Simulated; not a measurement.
Program: an electronic-structure code.

The input (input.yaml):

```yaml
crystal:
  periodic: [false, false, false]
  atoms:
    - { symbol: Ga, position_ang: [0.007072, -0.103378, -0.144942] }
    - { symbol: Cl, position_ang: [0.020084, -0.692791, 1.976209] }
    - { symbol: "N", position_ang: [1.612616, -0.084533, -0.971115] }
    - { symbol: H, position_ang: [2.478287, -0.168564, -0.476921] }
    - { symbol: H, position_ang: [1.75525, 0.216498, -1.914052] }
    - { symbol: "N", position_ang: [-1.614359, -0.024598, -0.934561] }
    - { symbol: H, position_ang: [-2.472247, -0.08485, -0.42398] }
    - { symbol: H, position_ang: [-1.767658, 0.26, -1.880893] }
    - { symbol: F, position_ang: [0.066232, 2.196942, 1.046956] }
    - { symbol: H, position_ang: [0.071221, 1.796374, 1.862999] }
basis:
  gaussian: { orbitals: def2-SVP }
hamiltonian:
  xc: hf
neb:
  order_check: false
  images: 3
  f_tol: 0.05
  max_iterations: 8
  climbing: true
  final_atoms:
    - { symbol: Ga, position_ang: [0.01294394, 0.60144562, -0.60128915] }
    - { symbol: Cl, position_ang: [0.06094263, 0.13287538, 3.03494786] }
    - { symbol: "N", position_ang: [1.62509948, 0.01234162, -1.1389101] }
    - { symbol: H, position_ang: [1.77469164, -0.78503296, -1.72301136] }
    - { symbol: H, position_ang: [2.48562205, 0.37271317, -0.77807376] }
    - { symbol: "N", position_ang: [-1.62824395, 0.06608703, -1.10619242] }
    - { symbol: H, position_ang: [-1.81596541, -0.7242813, -1.68880492] }
    - { symbol: H, position_ang: [-2.46921897, 0.45733626, -0.73170385] }
    - { symbol: F, position_ang: [0.04642781, 1.96265034, 0.52233285] }
    - { symbol: H, position_ang: [0.06419879, 1.21496484, 2.35040486] }
  initial_path:
    images:
      - { positions_ang: [[0.007072, -0.103378, -0.144942], [0.020084, -0.692791, 1.976209], [1.612616, -0.084533, -0.971115], [2.478287, -0.168564, -0.476921], [1.75525, 0.216498, -1.914052], [-1.614359, -0.024598, -0.934561], [-2.472247, -0.08485, -0.42398], [-1.767658, 0.26, -1.880893], [0.066232, 2.196942, 1.046956], [0.071221, 1.796374, 1.862999]] }
      - { positions_ang: [[0.00367073, -0.05021241, -0.06987944], [0.01959548, -0.3250154, 2.28550884], [1.63860685, -0.05103445, -0.97143157], [2.30231691, -0.55466783, -0.84483634], [1.93605731, 0.55547251, -1.5906745], [-1.64622748, -0.01540945, -0.9410838], [-2.41058848, -0.45179511, -0.62780137], [-1.84832278, 0.53062977, -1.73388891], [0.08344556, 2.05247455, 0.82640803], [0.0779439, 1.62065782, 1.80737907]] }
      - { positions_ang: [[0.00026947, 0.00295317, 0.00518312], [0.01910696, 0.0427602, 2.59480868], [1.6645977, -0.01753591, -0.97174814], [2.12634683, -0.94077166, -1.21275168], [2.11686461, 0.89444702, -1.26729701], [-1.67809597, -0.00622091, -0.94760661], [-2.34892996, -0.81874021, -0.83162273], [-1.92898755, 0.80125955, -1.58688483], [0.10065911, 1.90800709, 0.60586007], [0.08466681, 1.44494165, 1.75175913]] }
      - { positions_ang: [[0.0066067, 0.30219939, -0.29805302], [0.04002479, 0.08781779, 2.81487827], [1.64484859, -0.00259714, -1.05532912], [1.95051923, -0.86290231, -1.46788152], [2.30124333, 0.6335801, -1.02268538], [-1.65316996, 0.02993306, -1.02689951], [-2.08244769, -0.77151075, -1.26021382], [-2.19910326, 0.62929791, -1.15929434], [0.07354346, 1.93532871, 0.56409646], [0.0744328, 1.32995324, 2.05108199]] }
      - { positions_ang: [[0.01294394, 0.60144562, -0.60128915], [0.06094263, 0.13287538, 3.03494786], [1.62509948, 0.01234162, -1.1389101], [1.77469164, -0.78503296, -1.72301136], [2.48562205, 0.37271317, -0.77807376], [-1.62824395, 0.06608703, -1.10619242], [-1.81596541, -0.7242813, -1.68880492], [-2.46921897, 0.45733626, -0.73170385], [0.04642781, 1.96265034, 0.52233285], [0.06419879, 1.21496484, 2.35040486]] }
  spring: -5.0
```

Command:

```bash
$ dft run input.yaml --threads 2 --pin off --max-ram 3072MiB --backend cpu --events-out ev --progress --plain --runs-dir out
```

**Question.** What happens when this is run?

**Answer.** The program refused the input.

```
Error: invalid value for `neb.spring`: must be finite and > 0; got -5 eV/Å²
```

Time and hardware: the run behind this (10 atoms in its input) lasted 0.03 s of wall time on 2 threads of Arm Neoverse V1. The host was shared with other jobs. The program was a development build.
